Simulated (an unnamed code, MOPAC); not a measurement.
System: HBr$_{2}$, charge -1, multiplicity 1. SMILES: Br.[Br-]
Coordinates optimised at B3LYP-D3(BJ)/def2-TZVP (unnamed code):
```xyz
3

Br     0.0000     0.0000    -1.7252
H      0.0000     0.0000     0.0000
Br     0.0000     0.0000     1.7252
```
Charge -1, spin multiplicity 1.

Wanted: vertical ionisation energy to the doublet, in eV. Set-up: UHF or UKS for open shells; 6-31G* and kin with 6d, 5d where marked; spin-orbit terms left out; each state is the SCF solution reached for its charge and spin; non-relativistic; dispersion terms only where a functional's name holds one. Ab initio and DFT rows: single points at B3LYP-D3(BJ) geometries (unnamed code). Semi-empirical rows: differences of heats of formation at the shared geometry for vertical values. Anions need diffuse functions, which STO-3G, LANL2DZ, def2-SVP, cc-pVDZ and Pople sets without + lack.

```
species             coefficient  E at B3LYP/6-31G* (unnamed code), Eh  E at wB97X-V/def2-TZVPD (unnamed code), Eh  heat of formation at AM1 (MOPAC), kcal/mol
------------------  -----------  ------------------------------  ------------------------------------  ------------------------------------------
charge 0, doublet            +1                     -5148.31143                           -5148.38119                                       17.52
charge -1, singlet           -1                     -5148.48174                           -5148.55597                                      -63.17
```

 1 Eh = 27.2114 eV and 1 eV = 23.0605 kcal/mol.

Q: Compute it at each level from the table.

A: 
- B3LYP/6-31G*: the sum of coefficient times E is 0.17031 Eh, or 4.634 eV. Result: 4.63 eV.
- wB97X-V/def2-TZVPD: the sum of coefficient times E is 0.17478 Eh, or 4.756 eV. Result: 4.76 eV.
- AM1: the sum of coefficient times heat of formation is 80.69 kcal/mol, or 3.50 eV.
